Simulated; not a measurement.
Consider the substitution at a C–O bond: `C[SiH2]C(=O)O` + NH₃ → `C[SiH2]C(N)=O` + H₂O.

Gas-phase electronic energies from the program, PBE0-D4/def2-TZVP geometries. CCSD(T)/CBS is the MP2 limit (def2-TZVPP, def2-QZVPP) plus CCSD(T) − MP2 in def2-TZVPP, frozen cores. This one scheme is used for every species. DFT in def2-TZVPP. HSE06 is defined as in plane-wave codes. One conformer a species, not always the lowest.

| level | ΔE (kJ/mol) |
| --- | --- |
| r2SCAN0-D4 | -2.4 |
| PBE-QIDH | -2.2 |
| HSE06 | -2.5 |
| LC-ωPBE | -0.4 |
| MP2/def2-SVP | 6.4 |
| CCSD(T)/def2-SVP | 9.4 |
| HF/def2-TZVPP | 5.7 |
| HF/CBS(def2) | 5.1 |

Question: What does CCSD(T)/CBS give? (Best estimate.)

Answer: the program gave: -1.9 kJ/mol. The listed levels differ from it by -0.5, -0.3, -0.6, 1.5, 8.3, 11.3, 7.6, 7.0 kJ/mol.

Largest T1 diagnostic among the species: 0.015.

The D4 term adds −3.1 kJ/mol with B3LYP and −1.7 kJ/mol with PBE0; it sums over pairs of atoms, weighted by their polarisabilities, and B3LYP, whose exchange is more repulsive, gets the larger term. At CCSD(T), def2-SVP lies +11.3 kJ/mol from the extrapolated value and def2-TZVPP +4.4 kJ/mol.

B3LYP here is the variant with VWN-RPA as its local correlation; programs differ in this.

CCSD(T)/CBS has its own doubt, a few kJ/mol and more with outer-core shells, so smaller differences from it don't rank the levels.

Wall times of runs on species here (3 to 12 atoms): PBE0-D4/def2-TZVPP single point (4 runs), 0.2 to 3 s each; CCSD(T)/def2-SVP single point (4 runs), 0.15 to 6 s each; PBE0-D4/def2-TZVP relaxation (4 runs), 0.8 to 28 s each; CCSD(T)/def2-TZVPP single point (4 runs), 0.3 s to 3.2 min each. They ran on 2 to 4 threads of AMD EPYC 7R13 or Arm Neoverse V1 (where recorded). Some hosts were shared, and the program was a development build.
